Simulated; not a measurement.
Values are calculated unless marked as measured or tabulated.
Ionisation ladder of promethium, from Pm XXIII to Pm XLIV. Each ion is in the ground configuration listed by NIST, and IE = E(next ion) - E(this ion). Level of theory: Dirac Kohn-Sham, PBE, spin-unpolarised, spherical densities, finite nucleus; open shells fill j = l - 1/2 first; Fermi nuclear charge, rms radius 4.962 fm (a radial shooting solver on a logarithmic mesh with Libxc functionals).

| species | configuration | E (hartree) | IE, Delta-SCF (eV) | -e(HOMO) (eV) | HOMO | <r> HOMO (bohr) | IE, NIST (eV) | kind | error (eV) |
|---|---|---|---|---|---|---|---|---|---|
| Pm XXIII | [Kr] 4d3 | -9820.5456 | 690.58 | 671.28 | 4d3/2 | 0.585 | 689 | theory | +1.6 |
| Pm XXIV | [Kr] 4d2 | -9795.1674 | 729.57 | 709.97 | 4d3/2 | 0.579 | 730 | theory | -0.4 |
| Pm XXV | [Kr] 4d1 | -9768.3562 | 769.15 | 749.26 | 4d3/2 | 0.572 | 767 | theory | +2.1 |
| Pm XXVI | [Kr] | -9740.0905 | 918.61 | 898.49 | 4p3/2 | 0.565 | 916 | theory | +2.6 |
| Pm XXVII | [Ar] 3d10 4s2 4p5 | -9706.3324 | 959.06 | 938.78 | 4p3/2 | 0.561 | 956 | theory | +3.1 |
| Pm XXVIII | [Ar] 3d10 4s2 4p4 | -9671.0876 | 999.83 | 979.40 | 4p3/2 | 0.556 | 998 | theory | +1.8 |
| Pm XXIX | [Ar] 3d10 4s2 4p3 | -9634.3444 | 1040.9 | 1020.3 | 4p3/2 | 0.552 | 1040 | theory | +0.9 |
| Pm XXX | [Ar] 3d10 4s2 4p2 | -9596.0929 | 1117.9 | 1096.5 | 4p1/2 | 0.530 | 1113 | theory | +4.9 |
| Pm XXXI | [Ar] 3d10 4s2 4p1 | -9555.0112 | 1160.8 | 1139.3 | 4p1/2 | 0.526 | 1158 | theory | +2.8 |
| Pm XXXII | [Ar] 3d10 4s2 | -9512.3523 | 1270.2 | 1248.6 | 4s1/2 | 0.522 | 1261 | theory | +9.2 |
| Pm XXXIII | [Ar] 3d10 4s1 | -9465.6742 | 1313.8 | 1291.9 | 4s1/2 | 0.518 | 1309 | semi-emp. | +5.1 |
| Pm XXXIV | [Ar] 3d10 | -9417.3923 | 2251.1 | 2202.7 | 3d5/2 | 0.230 | 2251 | theory | +0.1 |
| Pm XXXV | [Ar] 3d9 | -9334.6643 | 2349.1 | 2299.9 | 3d5/2 | 0.228 | 2344 | theory | +5.1 |
| Pm XXXVI | [Ar] 3d8 | -9248.3351 | 2448.6 | 2398.6 | 3d5/2 | 0.225 | 2443 | theory | +5.6 |
| Pm XXXVII | [Ar] 3d7 | -9158.3496 | 2549.6 | 2498.9 | 3d5/2 | 0.223 | 2549 | theory | +0.6 |
| Pm XXXVIII | [Ar] 3d6 | -9064.6535 | 2652.0 | 2600.6 | 3d5/2 | 0.221 | 2652 | theory | 0.0 |
| Pm XXXIX | [Ar] 3d5 | -8967.1932 | 2755.9 | 2703.7 | 3d5/2 | 0.219 | 2755 | theory | +0.9 |
| Pm XL | [Ar] 3d4 | -8865.9158 | 2892.1 | 2838.5 | 3d3/2 | 0.213 | 2892 | theory | +0.1 |
| Pm XLI | [Ar] 3d3 | -8759.6316 | 3000.3 | 2946.0 | 3d3/2 | 0.211 | 2997 | theory | +3.3 |
| Pm XLII | [Ar] 3d2 | -8649.3735 | 3109.8 | 3054.8 | 3d3/2 | 0.209 | 3112 | theory | -2.2 |
| Pm XLIII | [Ar] 3d1 | -8535.0906 | 3220.7 | 3165.0 | 3d3/2 | 0.208 | 3219 | theory | +1.7 |
| Pm XLIV | [Ar] | -8416.7337 | 3525.2 | 3476.6 | 3p3/2 | 0.237 | 3519 | theory | +6.2 |

Reference values: NIST Atomic Spectra Database (exp. = measured, semi-emp. = semi-empirical, theory = theoretical value adopted there). Errors are taken from the NIST values before rounding. The ionisation energy per charge of the ion left behind rises most, in proportion, at Pm XXXIV ([Ar] 3d10), from 39.813 to 66.210 eV. Spin polarisation and multiplet splitting are left out, so open shells lie too high by an amount that depends on their filling.

Beside tabulated values, note that spin-unpolarised runs miss the spin-polarisation part of the exchange energy of open shells.

Cost: 23 timed runs behind this needed 0.06 to 0.12 s of wall time each (median 0.08 s), on one thread (processor not recorded).
